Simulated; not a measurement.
Gas-phase electronic energies from the program, PBE0-D4/def2-TZVP geometries. CCSD(T)/CBS adds triple-zeta CCSD(T) − MP2 to the extrapolated MP2 energy (def2 sets, frozen cores). This one scheme is used for every species. Functionals use def2-TZVPP. Each species was taken in one conformer, which may not be the lowest.

Reaction (ligand exchange at the Si–C bond): `C#C[SiH2]C#N` + H₂S → `C#C[SiH2]S` + `C#N`

`C#C[SiH2]C#N`:

```xyz
8

C    -0.079    1.621    1.583
C     0.055    0.909    0.621
Si    0.267   -0.147   -0.835
C    -0.414   -1.821   -0.443
N    -0.833   -2.869   -0.214
H    -0.200    2.250    2.436
H    -0.493    0.378   -1.987
H     1.697   -0.321   -1.163
```

H₂S:

Cartesian coordinates in Å:
```
S -0.053 0.026 -0.617
H 0.264 0.924 0.328
H -0.210 -0.951 0.289
```

`C#C[SiH2]S`:

Cartesian coordinates in Å:
```
C 0.794 -1.998 0.972
C 0.280 -0.977 0.590
Si -0.491 0.564 0.010
S 0.622 1.156 -1.713
H 1.249 -2.902 1.309
H -0.419 1.588 1.080
H -1.914 0.311 -0.325
H -0.121 2.257 -1.923
```

`C#N`:

Z-matrix (Å, degrees):
```
C
N 1 1.146
H 1 1.069 2 180.0
```

| level | ΔE (kJ/mol) | difference from CCSD(T)/CBS |
| --- | --- | --- |
| revPBE-D4 | -22.4 | -3.5 |
| BLYP-D4 | -16.3 | 2.6 |
| PBE0-D4 | -22.0 | -3.1 |
| r2SCANh-D4 | -20.5 | -1.6 |
| CAM-B3LYP-D4 | -14.7 | 4.2 |
| revPBE | -18.8 | 0.1 |
| BLYP | -12.5 | 6.4 |
| r2SCAN | -19.7 | -0.8 |
| PBE0 | -20.5 | -1.6 |
| BHLYP | -14.0 | 4.9 |
| CAM-B3LYP | -13.1 | 5.8 |
| CCSD/def2-SVP | -11.9 | 7.0 |
| HF/def2-TZVPP | -12.2 | 6.7 |
| CCSD/def2-TZVPP | -14.9 | 4.0 |
| MP2/def2-QZVPP | -19.7 | -0.8 |
| SCS-MP2/def2-QZVPP | -16.3 | 2.6 |
| CCSD(T)/CBS | -18.9 | 0 |

Largest T1 diagnostic among the species: 0.014.

Leaving LDA and LC-ωPBE aside and taking each functional with its dispersion term where it has one, the values spread over 7.8 kJ/mol, from revPBE-D4 to CAM-B3LYP-D4. At CCSD(T), def2-SVP lies +7.2 kJ/mol from the extrapolated value and def2-TZVPP +3.2 kJ/mol.

CCSD(T)/CBS has its own doubt, a few kJ/mol and more with outer-core shells, so smaller differences from it don't rank the levels.

Wall-clock times of runs on species here (3 to 8 atoms): revPBE-D4/def2-TZVPP single point (4 runs), 0.15 to 2.3 s each; PBE-D4/def2-TZVPP single point (4 runs), 0.2 to 3.1 s each; CAM-B3LYP-D4/def2-TZVPP single point (4 runs), 0.25 to 4.1 s each; r2SCANh-D4/def2-TZVPP single point (4 runs), 0.4 to 6.5 s each; PBE0-D4/def2-TZVP relaxation (4 runs), 0.6 to 23 s each; PBE0-D4/def2-TZVP vibrational analysis (4 runs), 2.9 s to 2.3 min each. They ran on 2 threads of Arm Neoverse V1 or Arm Neoverse V2 (where recorded). Some hosts were shared with other jobs. The program was a development build.
